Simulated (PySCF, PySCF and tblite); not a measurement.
A run on one conformer of trans-azobenzene, C₁₂H₁₀N₂, numbered as in [cH:1]1[cH:2][cH:3][c:4](/[N:5]=[N:6]/[c:7]2[cH:8][cH:9][cH:10][cH:11][cH:12]2)[cH:13][cH:14]1, from an ensemble study. The sound level was WP04/6-31G* on GFN2-xTB geometries.

Input:

```
{"job": {"xc": "WP04", "basis": "6-31G*", "scf": {"max_cycle": 51}, "kind": "nmr", "pop": false}, "charge": 2, "multiplicity": 1}
C      4.421013    -0.840459    -0.001841
C      3.757282    -0.144538    -1.002264
C      2.390729     0.026132    -0.940086
C      1.666737    -0.512800     0.130843
N      0.292689    -0.445193     0.237677
N     -0.292064     0.454354    -0.438034
C     -1.667325     0.517945    -0.332619
C     -2.398348    -0.070022     0.707319
C     -3.765371     0.097026     0.767652
C     -4.422298     0.839804    -0.203329
C     -3.704768     1.424816    -1.236372
C     -2.334386     1.276657    -1.299618
C      2.340245    -1.227852     1.126466
C      3.710289    -1.377240     1.061795
H      5.492075    -0.969254    -0.054635
H      4.314115     0.265287    -1.832626
H      1.851578     0.555901    -1.710937
H     -1.864527    -0.635704     1.456040
H     -4.327877    -0.351528     1.573902
H     -5.493631     0.966881    -0.150941
H     -4.219415     2.003705    -1.989350
H     -1.758949     1.723584    -2.095806
H      1.770574    -1.637464     1.946624
H      4.229901    -1.920271     1.837815
```

Command: OMP_NUM_THREADS=1 python ens_run.py task.json out

Output:

```
final grid: 210200 points
cycle   1  E = -585.0830624286  dE =  3.622e+00  |g| = 1.128e+00  |ddm| = 5.517e+00
cycle   2  E = -576.8722380796  dE =  8.211e+00  |g| = 5.555e+00  |ddm| = 8.088e+00
cycle   3  E = -583.7817199671  dE = -6.909e+00  |g| = 2.221e+00  |ddm| = 7.175e+00
cycle   4  E = -583.8573380469  dE = -7.562e-02  |g| = 1.954e+00  |ddm| = 2.386e+00
cycle   5  E = -585.4702076055  dE = -1.613e+00  |g| = 6.398e-01  |ddm| = 2.051e+00
cycle   6  E = -585.5096150647  dE = -3.941e-02  |g| = 5.116e-01  |ddm| = 9.449e-01
cycle   7  E = -585.5742289470  dE = -6.461e-02  |g| = 3.153e-01  |ddm| = 9.237e-01
cycle   8  E = -585.5977705032  dE = -2.354e-02  |g| = 1.726e-01  |ddm| = 4.089e-01
cycle   9  E = -585.6056405787  dE = -7.870e-03  |g| = 8.107e-02  |ddm| = 2.289e-01
cycle  10  E = -585.6071819285  dE = -1.541e-03  |g| = 3.101e-02  |ddm| = 9.859e-02
cycle  11  E = -585.6074217995  dE = -2.399e-04  |g| = 1.589e-02  |ddm| = 4.591e-02
cycle  12  E = -585.6074830017  dE = -6.120e-05  |g| = 1.036e-02  |ddm| = 2.189e-02
cycle  13  E = -585.6075117761  dE = -2.877e-05  |g| = 6.129e-03  |ddm| = 1.197e-02
cycle  14  E = -585.6075171208  dE = -5.345e-06  |g| = 5.234e-03  |ddm| = 1.393e-02
cycle  15  E = -585.6075308502  dE = -1.373e-05  |g| = 2.738e-03  |ddm| = 2.407e-02
cycle  16  E = -585.6075329592  dE = -2.109e-06  |g| = 2.251e-03  |ddm| = 6.547e-03
cycle  17  E = -585.6075354256  dE = -2.466e-06  |g| = 1.338e-03  |ddm| = 8.659e-03
cycle  18  E = -585.6075360680  dE = -6.424e-07  |g| = 1.138e-03  |ddm| = 4.062e-03
cycle  19  E = -585.6075373118  dE = -1.244e-06  |g| = 5.679e-04  |ddm| = 1.288e-02
cycle  20  E = -585.6075372942  dE =  1.761e-08  |g| = 6.523e-04  |ddm| = 1.693e-03
cycle  21  E = -585.6075373222  dE = -2.809e-08  |g| = 5.368e-04  |ddm| = 1.237e-03
cycle  22  E = -585.6075373760  dE = -5.371e-08  |g| = 5.107e-04  |ddm| = 1.764e-03
cycle  23  E = -585.6075374456  dE = -6.960e-08  |g| = 2.400e-04  |ddm| = 9.231e-04
cycle  24  E = -585.6075374620  dE = -1.645e-08  |g| = 9.370e-05  |ddm| = 3.544e-04
cycle  25  E = -585.6075374646  dE = -2.639e-09  |g| = 5.276e-05  |ddm| = 3.929e-04
cycle  26  E = -585.6075374654  dE = -7.105e-10  |g| = 3.177e-05  |ddm| = 1.219e-04
cycle  27  E = -585.6075374654  dE = -2.706e-11  |g| = 2.994e-05  |ddm| = 5.942e-05
converged SCF energy = -585.6075374654

GIAO shielding tensors (ppm)
atom      isotropic    diamagn.    paramagn.     s11        s22        s33       span
  0 C        9.199     254.209    -245.010    -73.868    -46.469    147.934    221.802
  1 C       40.325     257.856    -217.531    -45.512     18.806    147.683    193.195
  2 C       37.984     267.687    -229.703    -50.225      1.065    163.113    213.338
  3 C       41.956     254.675    -212.719    -31.057     35.273    121.653    152.710
  4 N     -197.931     334.746    -532.676   -608.551   -167.795    182.553    791.105
  5 N     -385.477     333.217    -718.694  -1210.205   -168.337    222.109   1432.314
  6 C      -15.956     254.838    -270.793   -154.499    -12.823    119.454    273.954
  7 C       66.012     268.229    -202.216    -40.222      5.466    232.793    273.016
  8 C       48.078     258.135    -210.057    -39.050     34.765    148.518    187.568
  9 C        4.955     254.162    -249.207    -92.682    -34.726    142.273    234.956
 10 C       38.572     255.761    -217.189    -49.425     20.490    144.650    194.076
 11 C       33.036     264.608    -231.572    -73.757     23.262    149.603    223.360
 12 C       33.670     265.061    -231.390    -58.031     10.716    148.326    206.356
 13 C       40.955     256.058    -215.103    -47.165     21.400    148.628    195.793
 14 H       25.995      21.052       4.942     20.532     26.775     30.677     10.146
 15 H       26.899      26.141       0.758     22.945     27.186     30.567      7.623
 16 H       26.822      35.412      -8.590     22.692     27.444     30.329      7.637
 17 H       28.540      35.975      -7.435     22.641     29.083     33.895     11.253
 18 H       27.688      26.604       1.085     22.913     27.772     32.380      9.466
 19 H       26.459      21.106       5.353     19.957     27.063     32.356     12.399
 20 H       27.245      23.768       3.477     22.361     27.146     32.227      9.866
 21 H       26.918      32.457      -5.539     21.419     26.833     32.502     11.083
 22 H       26.500      32.860      -6.360     21.984     26.665     30.851      8.867
 23 H       26.767      24.142       2.625     22.479     27.201     30.621      8.142
```

**Question.** What is wrong with this calculation, and what did it do to the result?

**Answer.** The setting at fault: wrong charge. The calculation finished and met its thresholds. Shieldings averaged over the conformers (ppm), as run and sound:
| atoms | as run | sound |
| --- | --- | --- |
| C1/C10 | 13.4 | 64.0 |
| C2/C9/C11/C14 | 43.8 | 66.8 |
| C3/C8/C12/C13 | 42.8 | 70.7 |
| C4/C7 | 40.9 | 43.1 |
| N5/N6 | -236.5 | -272.5 |
| H1/H10 | 25.6 | 25.5 |
| H2/H9/H11/H14 | 26.4 | 25.4 |
| H3/H8/H12/H13 | 26.7 | 25.0 |

Timing (inputs of 24 atoms), on one thread of Arm Neoverse V2: WP04/6-31G* NMR shielding in PySCF, 87 s. The hosts were shared with other jobs, which can slow a run.
